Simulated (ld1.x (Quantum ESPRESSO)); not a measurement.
Building the PAW potential for Po (PBEsol, scalar-relativistic).

ld1.x (Quantum ESPRESSO) 7.5 input, shortened:

```
&input
   title='Po', zed=84., rel=1, dft='PBESOL', iswitch=3,
   config='[Xe] 4f14 5d10 6s2 6p4'
 /
 &inputp
   pseudotype=3, lpaw=.true., tm=.true., lloc=-1, rcloc=1.40,
   nlcc=.true., new_core_ps=.true.,
   which_augfun='BESSEL', rmatch_augfun=1.40
 /
6
6S  1  0   2.00   0.00  1.35  1.70  0.0
6S  1  0   0.00   0.30  1.35  1.70  0.0
6P  2  1   4.00   0.00  1.60  1.95  0.0
6P  2  1   0.00   0.15  1.60  1.95  0.0
5D  3  2  10.00   0.00  1.50  2.05  0.0
5D  3  2   0.00  -2.00  1.50  2.05  0.0
 &test
   configts(1)='5d10 6s2 6p4'
 /
```

All-electron outer shells of the reference configuration (PBEsol, scalar-relativistic, ld1.x):

```json
{"shell": "5s", "level (eV)": "-171.91", "outermost node (bohr)": "0.43", "outermost maximum (bohr)": "0.76"}
{"shell": "5p", "level (eV)": "-106.14", "outermost node (bohr)": "0.47", "outermost maximum (bohr)": "0.83"}
{"shell": "5d", "level (eV)": "-33.20", "outermost node (bohr)": "0.50", "outermost maximum (bohr)": "0.99"}
{"shell": "6s", "level (eV)": "-16.97", "outermost node (bohr)": "0.96", "outermost maximum (bohr)": "1.79"}
{"shell": "6p", "level (eV)": "-5.65", "outermost node (bohr)": "1.11", "outermost maximum (bohr)": "2.30"}
```

Q: Is a potential produced?

A: No. ld1.x (Quantum ESPRESSO) 7.5 stopped with "new_paw_hamiltonian: negative rho": the pseudo-density turned negative during the self-consistent test, most likely because a state had been found with a wrong node count and its wave set to zero before. Before that it printed "Warning: n=1, l=0 expected 0 nodes, found 1".

The calculation behind this lasted 1 s of wall time on one thread (processor not recorded).
